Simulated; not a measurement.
`BOC[SiH2]C` → `BOC[SiH3]` + `[CH2]` (triplet) at 500 K and 1 bar (formal loss of a carbene).

Calculated with an electronic-structure code (gas phase, PBE0-D4/def2-TZVP geometries, no zero-point term in ΔE). CCSD(T)/CBS is the MP2 limit (def2-TZVPP, def2-QZVPP) plus CCSD(T) − MP2 in def2-TZVPP, frozen cores. This one scheme is used for every species. Triplets are unrestricted, without spin–orbit coupling. Each species was taken in one conformer, which may not be the lowest.

```json
{"species": "`BOC[SiH2]C`", "CCSD(T)/CBS energy (Eh)": "-470.59670", "H − E (kJ/mol)": "336.2", "S (J/(mol·K))": "437.9"}
{"species": "`BOC[SiH3]`", "CCSD(T)/CBS energy (Eh)": "-431.31867", "H − E (kJ/mol)": "249.3", "S (J/(mol·K))": "384.3"}
{"species": "`[CH2]` (triplet)", "CCSD(T)/CBS energy (Eh)": "-39.09499", "H − E (kJ/mol)": "62.7", "S (J/(mol·K))": "213.9"}
```

H − E and S are ideal-gas, rigid-rotor, harmonic terms from PBE0-D4/def2-TZVP, for one conformer and one mirror image of each species, with the whole ground term of open shells counted as degenerate. 1 Eh = 2625.50 kJ/mol, R = 8.31446 J/(mol·K).

Question: By hand: ΔE, ΔH, ΔS and ΔG.

Answer: ΔE = (-431.31867) + (-39.09499) − (-470.59670) = 0.18304 Eh = 480.6 kJ/mol. Δ(H − E) = 249.3 + 62.7 − 336.2 = -24.2, so ΔH = 456.4 kJ/mol. ΔS = 384.3 + 213.9 − 437.9 = 160.3 J/(mol·K). ΔG = 456.4 − 500 × (160.3)/1000 = 376.2 kJ/mol.

Question: By hand: the equilibrium constant, and the temperature at which ΔG would vanish if ΔH and ΔS stayed fixed.

Answer: log₁₀ K = −ΔG/(RT ln 10) = -39.3. ΔG = 0 at ΔH/ΔS = 2847 K, far beyond where these terms or the molecules hold.

The number of gas molecules changes by +1, which sets the sign of ΔS. A doubt of 5 kJ/mol in ΔE shifts log₁₀ K by 0.5 here. Other conformers and mirror images would add mixing entropy, several J/(mol·K) or more a flexible species. A triplet takes part, so the spin changes. These are equilibria of isolated gas molecules and say nothing of rates. Largest T1 diagnostic: 0.014 (customary marks: 0.02 for closed shells, 0.045 for open ones).

Wall-clock times of runs on species here (3 to 14 atoms): PBE0-D4/def2-TZVPP single point (3 runs), 0.5 to 3.8 s each on 2 to 4 threads; CCSD(T)/def2-QZVPP single point, 5.5 s on 2 threads; MP2/def2-QZVPP single point (2 runs), 30 to 35 s each on 2 to 4 threads; PBE0-D4/def2-TZVP relaxation (3 runs), 2.4 to 38 s each on 2 to 4 threads; PBE0-D4/def2-TZVP vibrational analysis (3 runs), 1.9 s to 3.7 min each on 2 to 4 threads; CCSD(T)/def2-TZVPP single point (3 runs), 1 s to 7.7 min each on 2 to 4 threads. They ran on AMD EPYC 7R13 or Arm Neoverse V1 (where recorded). Some hosts were shared, so the times are rough. The program was a development build.
